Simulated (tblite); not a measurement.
Compound: C5H4BrO (charge +1).
Bonds: Br1–C2, C2–C3 (aromatic), C3–C4 (aromatic), C4–C5 (aromatic), C5–C6 (aromatic), C6–O7 (aromatic), C2–O7 (aromatic). Hydrogens: H8 on C3; H9 on C4; H10 on C5; H11 on C6.
Bond orders are those of one Lewis drawing.

Computed with GFN2-xTB (tblite), gas phase: L-BFGS steps from a force-field or distance-geometry start until the largest atomic force falls under 0.01 eV/Å.

Step 7: E = -555.2898 eV
```
atom  x, y, z in Å  |  force x, y, z in eV/Å
Br1     3.1282   -0.7666   -0.1693    0.251  -0.217  -0.022
C2      1.3253   -0.3900   -0.0775   -0.049   0.040   0.006
C3      0.8486    0.9146    0.0070    0.219  -0.007  -0.007
C4     -0.5127    1.1165    0.0737   -0.120   0.012  -0.003
C5     -1.3658    0.0064    0.0551    0.062  -0.215  -0.011
C6     -0.7932   -1.2388   -0.0319   -0.095  -0.122   0.015
O7      0.5132   -1.4264   -0.0959   -0.124   0.272   0.015
H8      1.5632    1.7223    0.0188   -0.033   0.089   0.002
H9     -0.9081    2.1137    0.1371   -0.105   0.191   0.020
H10    -2.4373    0.1152    0.1086    0.003  -0.012  -0.007
H11    -1.3561   -2.1642   -0.0515   -0.009  -0.032  -0.008
```

Step 8: E = -555.2967 eV
```
atom  x, y, z in Å  |  force x, y, z in eV/Å
Br1     3.1301   -0.7847   -0.1704    0.142  -0.145  -0.015
C2      1.3253   -0.3871   -0.0778    0.014   0.091   0.020
C3      0.8507    0.9192    0.0081    0.025  -0.004  -0.019
C4     -0.5168    1.1222    0.0731    0.009  -0.073   0.010
C5     -1.3670    0.0042    0.0557    0.009  -0.043  -0.016
C6     -0.7933   -1.2409   -0.0322   -0.099  -0.077   0.027
O7      0.5131   -1.4215   -0.0950   -0.104   0.195  -0.001
H8      1.5669    1.7270    0.0185   -0.066   0.062   0.006
H9     -0.9138    2.1250    0.1383   -0.037  -0.015   0.003
H10    -2.4425    0.1128    0.1084    0.126  -0.026  -0.011
H11    -1.3474   -2.1735   -0.0526   -0.019   0.036  -0.004
```

Step 9: E = -555.2993 eV
```
atom  x, y, z in Å  |  force x, y, z in eV/Å
Br1     3.1340   -0.7928   -0.1710    0.042  -0.107  -0.009
C2      1.3260   -0.3851   -0.0777    0.042   0.079   0.017
C3      0.8514    0.9209    0.0082    0.005   0.030  -0.017
C4     -0.5176    1.1228    0.0731    0.000  -0.054   0.014
C5     -1.3675    0.0029    0.0557    0.033   0.000  -0.015
C6     -0.7949   -1.2433   -0.0319   -0.067   0.054   0.026
O7      0.5113   -1.4168   -0.0948   -0.034   0.083  -0.006
H8      1.5670    1.7301    0.0185   -0.079   0.047   0.006
H9     -0.9164    2.1284    0.1387    0.001  -0.121  -0.005
H10    -2.4420    0.1117    0.1081    0.093  -0.019  -0.009
H11    -1.3461   -2.1761   -0.0529   -0.036   0.008  -0.003
```

**Question.** Estimate the geometry and energy of step 10. (The exact step hangs on the optimiser's Hessian estimate; all steps are aligned on step 9, rigid shifts and turns removed.)

**Answer.** E = -555.3009 eV, largest force 0.142 eV/Å
```
atom  x, y, z in Å  |  force x, y, z in eV/Å
Br1     3.1367   -0.8003   -0.1716   -0.033  -0.074  -0.004
C2      1.3270   -0.3823   -0.0772    0.050   0.030   0.006
C3      0.8521    0.9226    0.0079   -0.020   0.046  -0.008
C4     -0.5182    1.1222    0.0733    0.033  -0.031   0.008
C5     -1.3670    0.0020    0.0554   -0.003   0.065  -0.002
C6     -0.7968   -1.2434   -0.0312    0.002   0.033   0.011
O7      0.5095   -1.4119   -0.0947    0.027   0.002  -0.004
H8      1.5655    1.7328    0.0186   -0.065   0.062   0.006
H9     -0.9180    2.1281    0.1389    0.009  -0.142  -0.007
H10    -2.4401    0.1106    0.1078    0.037  -0.005  -0.005
H11    -1.3454   -2.1777   -0.0532   -0.036   0.013   0.000
```

The energy changes by -0.0016 eV. The first-order estimate −F·Δx gives -0.0024 eV and the mean of the old and new forces, exact on a quadratic surface, -0.0016 eV. The step makes an angle of 42° with the force vector and moves no atom by more than 0.008 Å.

The cost below is that of the whole relaxation. Hardware: one thread of an Arm Neoverse V1 (shared host). Cost: 0.11 s wall.
